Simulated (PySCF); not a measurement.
The aim was a calculation of Mg, singlet (in this run its highest filled SCF level lies above zero, an artefact of the minimal basis, and its values depend strongly on the basis) with B3LYP/STO-3G (PySCF).

Input for PySCF:
```python
from pyscf import gto, scf, dft

mol = gto.M(
    atom='''
Mg    0.00000000    0.00000000    0.00000000
''',
    basis='sto-3g',
    verbose=4,
    charge=1,
)

mf = dft.RKS(mol)
mf.xc = 'b3lyp'
mf.kernel()
```

Output, abridged:

```
Traceback (most recent call last):
  File "input.py", line 3, in <module>
    mol = gto.M(
          ^^^^^^
  File "site-packages/pyscf/gto/mole.py", line 119, in M
  File "site-packages/pyscf/gto/mole.py", line 2604, in build
  File "site-packages/pyscf/gto/mole.py", line 2392, in nelec
RuntimeError: Electron number 11 and spin 0 are not consistent
Note mol.spin = 2S = Nalpha - Nbeta, not 2S+1
```

Q: Diagnose this run.

A: The charge was typed as 1. The program stops before any SCF cycle: `RuntimeError: Electron number 11 and spin 0 are not consistent`. Mend: charge=0.
```diff
     basis='sto-3g',
-    charge=1,
 )
```
The mended run converges to -197.46402 Eh.
